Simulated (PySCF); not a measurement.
Cu(IH)Ph, C9H9CuN2 (singlet state).
Cartesian coordinates in Å at the PBE0-D3(BJ)/def2-SVP level; atoms count from 1:
```
atom  x, y, z in Å
Cu1   -0.001   -0.016    0.442
C2    -0.001   -0.031    2.362
N3     0.088   -1.087    3.203
C4     0.049   -0.720    4.530
C5    -0.066    0.634    4.537
N6    -0.094    1.016    3.214
H7     0.170   -2.036    2.864
H8     0.108   -1.433    5.348
H9    -0.130    1.338    5.362
H10   -0.174    1.969    2.885
C11   -0.006    0.009   -1.474
C12   -1.194   -0.111   -2.225
C13   -1.209   -0.090   -3.621
C14   -0.017    0.053   -4.330
C15    1.180    0.174   -3.625
C16    1.176    0.152   -2.229
H17   -2.154   -0.225   -1.708
H18   -2.156   -0.186   -4.160
H19   -0.021    0.070   -5.423
H20    2.124    0.287   -4.168
H21    2.140    0.250   -1.716
```

NICS = −σ at a ghost point: NICS(0) at the centroid of the ring atoms, NICS(1) 1 Å to either side along the normal of their mean plane, zz for the tensor component along that normal. Level: GIAO B3LYP/pcSseg-1 (pcSseg-2 on Cu) (PySCF, non-relativistic, gas phase) on the PBE0-D3(BJ)/def2-SVP geometry, one conformer.

Ring bond lengths (Å): C2–N3 1.352, N3–C4 1.378, C4–C5 1.359, C5–N6 1.378, N6–C2 1.352; C11–C12 1.410, C12–C13 1.397, C13–C14 1.394, C14–C15 1.394, C15–C16 1.397, C16–C11 1.410.

What do the NICS probes read (ppm)?

| ring | type | NICS(0) | NICS(1), two faces | NICS(1)zz, two faces | rms pucker (Å) | centre to ring atoms, mean (Å) |
| --- | --- | --- | --- | --- | --- | --- |
| C2–N3–C4–C5–N6 | 5-membered ring with 2 N | -13.6 | -10.4 / -10.4 | -27.8 / -27.8 | 0.00 | 1.16 |
| C11–C12–C13–C14–C15–C16 | 6-membered carbocycle | -7.7 | -11.0 / -11.0 | -27.7 / -27.7 | 0.00 | 1.40 |

What can be read from them?

- C2–N3–C4–C5–N6: mean NICS(1)zz -27.8 ppm, shielded.
- C11–C12–C13–C14–C15–C16: mean NICS(1)zz -27.7 ppm, shielded.

What is the mean of the two in-plane components of NICS at the first NICS(1) probe listed for ring C2–N3–C4–C5–N6, 1 Å off the ring?

The isotropic value is a third of the trace: (3 × -10.4 − (-27.8))/2 = -1.7 ppm.

List the ring angles.

- C2–N3–C4–C5–N6: C2 102.6°, N3 112.9°, C4 105.8°, C5 105.8°, N6 112.9°; sum 540.0° against 540° for a flat convex ring.
- C11–C12–C13–C14–C15–C16: C11 115.4°, C12 122.7°, C13 120.1°, C14 119.1°, C15 120.1°, C16 122.7°; sum 720.0° against 720° for a flat convex ring.

What are the shieldings of the ring atoms and their hydrogens in the same run (means over atoms taken as equivalent)?

```
   atoms                   environment  σ isotropic (ppm)
      C2   carbon bonded to Cu and 2 N               -7.7
 N3 (×2)  nitrogen bonded to 2 C and H               58.6
 C4 (×2)   carbon bonded to C, N and H               58.7
 H7 (×2)          hydrogen on nitrogen              22.85
 H8 (×2)            hydrogen on carbon              24.51
     C11   carbon bonded to 2 C and Cu               12.1
C12 (×2)    carbon bonded to 2 C and H               33.1
C13 (×2)    carbon bonded to 2 C and H               47.6
     C14    carbon bonded to 2 C and H               49.5
H17 (×2)            hydrogen on carbon              23.91
H18 (×2)            hydrogen on carbon              24.46
     H19            hydrogen on carbon              24.48
```

How do the values depend on the level or the medium?

| level | NICS(0), C2–N3–C4–C5–N6 | mean NICS(1)zz, C2–N3–C4–C5–N6 | NICS(0), C11–C12–C13–C14–C15–C16 | mean NICS(1)zz, C11–C12–C13–C14–C15–C16 |
| --- | --- | --- | --- | --- |
| B3LYP/pcSseg-1 (pcSseg-2 on Cu), gas | -13.6 | -27.8 | -7.7 | -27.7 |
| PBE/pcSseg-1 (pcSseg-2 on Cu), gas | -13.6 | -27.3 | -7.3 | -26.8 |
| PBE0/pcSseg-1 (pcSseg-2 on Cu), gas | -13.9 | -28.4 | -7.7 | -28.1 |

The geometry is the same throughout.

Wall-clock times with 21 atoms in the input: B3LYP/pcSseg-1 Cu:pcSseg-2 NMR shielding, 4.1 min; PBE0/pcSseg-1 Cu:pcSseg-2 NMR shielding, 5.5 min; PBE/pcSseg-1 Cu:pcSseg-2 NMR shielding, 13 min. They ran on one thread of Intel Xeon at 2.5 GHz. Each time covers all that its run computed. The machines were shared, so the times are rough.
